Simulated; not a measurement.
Reaction (formal exchange of groups at the Si–O bond): `CO[SiH2]S` + `[CH3][GaH2]` → `[CH3][GaH][SiH2]S` + CH₃OH

Calculated with an electronic-structure code (gas phase, PBE0-D4/def2-TZVP geometries, no zero-point term in ΔE). CCSD(T)/CBS adds triple-zeta CCSD(T) − MP2 to the extrapolated MP2 energy (def2 sets, frozen cores). This one scheme is used for every species. DFT in def2-TZVPP. B3LYP here is the variant with VWN-RPA as its local correlation; programs differ in this. For Ga outer-core shells are correlated without core-valence functions, which leaves a few kJ/mol of doubt a bond. Scalar relativity is left out up to krypton. Each species was taken in one conformer, which may not be the lowest. Close contacts that the SMILES don't draw, and that count in the energies: S···Ga 2.84 Å in `[CH3][GaH][SiH2]S`.

```json
{"level": "PBE-D4", "ΔE (kJ/mol)": "53.1", "difference from CCSD(T)/CBS": "-24.2"}
{"level": "r2SCAN-D4", "ΔE (kJ/mol)": "72.5", "difference from CCSD(T)/CBS": "-4.8"}
{"level": "B3LYP-D4", "ΔE (kJ/mol)": "79.9", "difference from CCSD(T)/CBS": "2.6"}
{"level": "ωB97X-V", "ΔE (kJ/mol)": "85.9", "difference from CCSD(T)/CBS": "8.6"}
{"level": "r2SCAN", "ΔE (kJ/mol)": "73.2", "difference from CCSD(T)/CBS": "-4.1"}
{"level": "PBE0", "ΔE (kJ/mol)": "66.2", "difference from CCSD(T)/CBS": "-11.1"}
{"level": "B3LYP", "ΔE (kJ/mol)": "85.7", "difference from CCSD(T)/CBS": "8.4"}
{"level": "HF/def2-TZVPP", "ΔE (kJ/mol)": "120.1", "difference from CCSD(T)/CBS": "42.8"}
{"level": "MP2/def2-TZVPP", "ΔE (kJ/mol)": "83.2", "difference from CCSD(T)/CBS": "5.9"}
{"level": "CCSD/def2-TZVPP", "ΔE (kJ/mol)": "85.3", "difference from CCSD(T)/CBS": "8.0"}
{"level": "CCSD(T)/def2-TZVPP", "ΔE (kJ/mol)": "79.0", "difference from CCSD(T)/CBS": "1.7"}
{"level": "HF/def2-QZVPP", "ΔE (kJ/mol)": "123.3", "difference from CCSD(T)/CBS": "46.0"}
{"level": "MP2/def2-QZVPP", "ΔE (kJ/mol)": "83.4", "difference from CCSD(T)/CBS": "6.1"}
{"level": "SCS-MP2/def2-QZVPP", "ΔE (kJ/mol)": "91.2", "difference from CCSD(T)/CBS": "13.9"}
{"level": "MP2/CBS(def2)", "ΔE (kJ/mol)": "81.6", "difference from CCSD(T)/CBS": "4.3"}
{"level": "CCSD/CBS(def2)", "ΔE (kJ/mol)": "83.6", "difference from CCSD(T)/CBS": "6.3"}
{"level": "CCSD(T)/CBS", "ΔE (kJ/mol)": "77.3", "difference from CCSD(T)/CBS": "0"}
```

Largest T1 diagnostic among the species: 0.013.

The D4 term adds −5.8 kJ/mol with B3LYP and −3.3 kJ/mol with PBE0; it sums over pairs of atoms, weighted by their polarisabilities, and B3LYP, whose exchange is more repulsive, gets the larger term. In def2-TZVPP, CCSD(T) changes the Hartree–Fock value by −41.1 kJ/mol (the triples alone add −6.3 kJ/mol) and MP2 changes it by −36.9 kJ/mol.

CCSD(T)/CBS has its own doubt, a few kJ/mol and more with outer-core shells, so smaller differences from it don't rank the levels.

Wall-clock times of runs on species here (6 to 11 atoms): PBE-D4/def2-TZVPP single point (4 runs), 1.4 to 3.3 s each on 2 to 4 threads; B3LYP-D4/def2-TZVPP single point (4 runs), 1.6 to 5.5 s each on 2 to 4 threads; wB97X-V/def2-TZVPP single point (4 runs), 4 to 8.5 s each on 2 to 4 threads; PBE0-D4/def2-TZVP relaxation (4 runs), 6 to 48 s each on 2 to 4 threads, plus one NVIDIA H100 GPU for one of the runs; MP2/def2-QZVPP single point (2 runs), 9 to 21 s each on 2 to 4 threads; CCSD(T)/def2-QZVPP single point (2 runs), 14 to 87 s each on 2 threads, plus one NVIDIA H100 GPU for one of the runs. They ran on AMD EPYC 7R13 or Arm Neoverse V2 (where recorded). Some hosts and some GPUs were shared, and the program was a development build.
